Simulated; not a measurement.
Question: Charge is removed step by step from the 6d level of neutral bohrium, starting from [Rn] 5f14 6d5 7s2. Code: a radial shooting solver on a logarithmic mesh with Libxc functionals. Model: scalar-relativistic Kohn-Sham, LDA (Slater exchange, Perdew-Wang correlation), spin-unpolarised, spherical densities, finite nucleus; Fermi nuclear charge, rms radius 5.97 fm (estimated from 0.836 A^(1/3) + 0.57 fm). At the starting occupation the eigenvalue is -4.644 eV. Estimate the energy to remove one whole electron from this level, the eigenvalue at the end, and how far E(n) bends from a straight line.

Answer: Delta-SCF 8.833 eV; final eigenvalue -13.275 eV; the deviation from the straight line is -1.080 eV at 0.5 electron removed, the largest on the grid computed. Slater's transition state (half an electron removed) gives 8.770 eV. Integrating minus the eigenvalue over the occupation (Janak's theorem) gives 8.833 eV. In this scalar-relativistic scheme the density is built from large components alone, so the theorem holds only approximately. The mean slope of the eigenvalue, de/dn, is 8.63 eV per electron. Ionisation energy of Bh in the NIST Atomic Spectra Database: 7.7 eV (semi-empirical).

Beside tabulated values, note that spin-unpolarised runs miss the spin-polarisation part of the exchange energy of open shells, and scalar-relativistic runs lack spin-orbit coupling.

Run times: 11 timed runs behind this took 0.24 to 0.26 s of wall time each (median 0.25 s), on one thread (processor not recorded).
